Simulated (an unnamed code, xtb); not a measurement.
Final energies of [germylsilane]+, multiplicity 2 in kcal/mol relative to the start "torsions set: H3-Si1-Ge2-H6 = -60 deg", each level at its own relaxed geometry (xtb for GFN2-xTB, else the unnamed code in def2-TZVP; the unnamed code runs unrestricted). Saddle points were followed down their imaginary modes. A star marks a level that ends at another structure (bonds, symmetry or shape) than r2SCAN. These are local relaxations, not a global search.

GFN2-xTB has no spin polarisation.

The structure taken as zero, at r2SCAN/def2-TZVP:

```xyz
8

Si    -1.3563     0.1322     0.0230
Ge     1.3660    -0.1331    -0.0231
H     -1.6290    -0.7851     1.1442
H     -1.4127     1.5824     0.2809
H     -1.6278    -0.3422    -1.3460
H      1.6264     0.3530     1.3943
H      1.4047    -1.6290    -0.2958
H      1.6285     0.8218    -1.1774
```
Charge +1, spin multiplicity 2.

Some of these ends are very flat (a mode under 20 cm⁻¹), so their symmetry is not resolved and earns no star.

```
start                                                                                            ends at r2SCAN as  GFN2-xTB   PBE  r2SCAN
-------------------------------------  ---------------------------------------------------------------------------  --------  ----  ------
flat 2D drawing taken as the geometry  separated H3Si + GeH3 (closest contact H···H 15.0 Å, total charge +1) (C2v)      0.0*  14.8    18.4
torsions set: H3-Si1-Ge2-H6 = -60 deg                                                             same bonds (C3v)       0.0   0.0     0.0
```

* flat 2D drawing taken as the geometry, GFN2-xTB: same bonds (C3). The Si–Ge bond is kept and the energy matches that of the zero; the torsion about this bond is very soft.

flat 2D drawing taken as the geometry at r2SCAN: Which piece holds the charge and spin is not read from the run. Semilocal functionals such as PBE and r2SCAN tend to spread both over the two pieces of a separated radical cation (delocalisation error), which puts its energy too low and makes the pieces repel. At both levels the pieces kept the plane of the drawing and were still drifting apart when the relaxation stopped, so 14.8 and 18.4 kcal/mol are not Si–Ge dissociation energies.
flat 2D drawing taken as the geometry at r2SCAN: Distances between the pieces and their soft modes are only loosely converged.
